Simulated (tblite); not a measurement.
Computed values, GFN2-xTB/tblite, gas phase, harmonic and unscaled. The method is semi-empirical: single wavenumbers can be off by several per cent or more. Modes of hydrogen on boron and silicon can be 10 to 20 % off. One conformer each. Thermal functions are those of the rigid rotor and harmonic oscillator, without mixing of conformers.

**Question.** Order these by their heat capacity Cp at 200 K, highest first (cal/(mol K)).
A. `C=CCOBNC`
B. `CO/C=C1/C[C@]1(F)C#N`
C. `N#C[SiH]1SCCS1`
D. `C=C/C=C\C(=C)O[SiH3]`
E. `C=C[C@@H]1OC=C[Si@H]1C`
F. `C#CC1=C[SiH2][C@H]1Cl`

**Answer.** D (28.7), E (27.2), B (26.3), A (25.1), C (24.5), F (23.7).

```csv
SMILES,atoms,mass (u),symmetry number,modes under 300 cm⁻¹,ZPE (kcal/mol),S translation (cal/(mol K)),S rotation,S vibration,S,Cp
C=C/C=C\C(=C)O[SiH3],18,126.05,1,8,84.4,38.5,28.2,20.2,86.9,28.7
C=C[C@@H]1OC=C[Si@H]1C,18,126.05,1,6,87.8,38.5,27.7,17.7,83.8,27.2
CO/C=C1/C[C@]1(F)C#N,15,127.04,1,6,66.7,38.5,27.8,15.8,82.1,26.3
C=CCOBNC,17,99.09,1,6,87.6,37.7,26.8,19.3,83.9,25.1
N#C[SiH]1SCCS1,12,146.96,1,5,47.3,38.9,28.0,14.6,81.5,24.5
C#CC1=C[SiH2][C@H]1Cl,12,127.98,1,5,46.0,38.5,27.7,11.9,78.1,23.7
```

Entropies and Cp are for 200 K and 1 bar.

Timing: 5 of the runs behind this (GFN2-xTB harmonic vibrations; inputs of 12 to 18 atoms) took 0.33 to 1.4 s of wall time each (median 0.57 s), on one thread of various AMD EPYC, Arm Neoverse and Intel Xeon processors. The hosts were shared with other jobs.
